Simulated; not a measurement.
Species: the chlorine ion Cl2+. Configuration: [Ne] 3p3 4s2 (not the ground configuration).

Method: Dirac Kohn-Sham, LDA (Slater exchange, VWN5 correlation), spin-unpolarised, spherical densities, finite nucleus; open shells fill j = l - 1/2 first; Fermi nuclear charge, rms radius 3.3654 fm; computed with a radial shooting solver on a logarithmic mesh with Libxc functionals.

Energy parts (Ry):
| part | energy |
|---|---|
| total | -912.07556 |
| kinetic | 916.30735 |
| electron-nucleus | -2135.18420 |
| Hartree | 357.42656 |
| exchange-correlation | -50.62527 |

Orbitals (lengths in bohr, moments of r in powers of bohr):
1s1/2: occ. 2; eigenvalue (Ry) -205.0695; <1/r> 16.63
2s1/2: occ. 2; eigenvalue (Ry) -21.90287; <1/r> 3.312
2p1/2: occ. 2; eigenvalue (Ry) -17.58433; <1/r> 3.232
2p3/2: occ. 4; eigenvalue (Ry) -17.45884; <1/r> 3.207
3s1/2: occ. 0; eigenvalue (Ry) -4.18946; <1/r> 1.025
3p1/2: occ. 2; eigenvalue (Ry) -3.17489; <1/r> 0.9313
3p3/2: occ. 1; eigenvalue (Ry) -3.15987; <1/r> 0.9271
3d3/2: occ. 0; eigenvalue (Ry) -1.73603; <1/r> 0.7176
3d5/2: occ. 0; eigenvalue (Ry) -1.73501; <1/r> 0.7171
4s1/2: occ. 2; eigenvalue (Ry) -1.26078; <1/r> 0.4130
4p1/2: occ. 0; eigenvalue (Ry) -0.99181; <1/r> 0.3695
4p3/2: occ. 0; eigenvalue (Ry) -0.98872; <1/r> 0.3684
4f5/2: occ. 0; eigenvalue (Ry) -0.42511; <1/r> 0.2316
4f7/2: occ. 0; eigenvalue (Ry) -0.42509; <1/r> 0.2316

The highest occupied level is 4s1/2 at -17.154 eV. The configuration is held as typed, so some empty levels lie below it. Summed over all electrons, <r^2> = 33.61 bohr^2, which gives a Langevin (diamagnetic) susceptibility term of -26.6 x 10^-6 cm^3/mol. The electron density at the nucleus is 3547 e/bohr^3. The density falls to 0.001 e/bohr^3 at r = 4.69 bohr.

The calculation behind this took 0.06 s (wall time) on one thread of AMD EPYC 7R43. The host was shared with other jobs, which can slow a run.
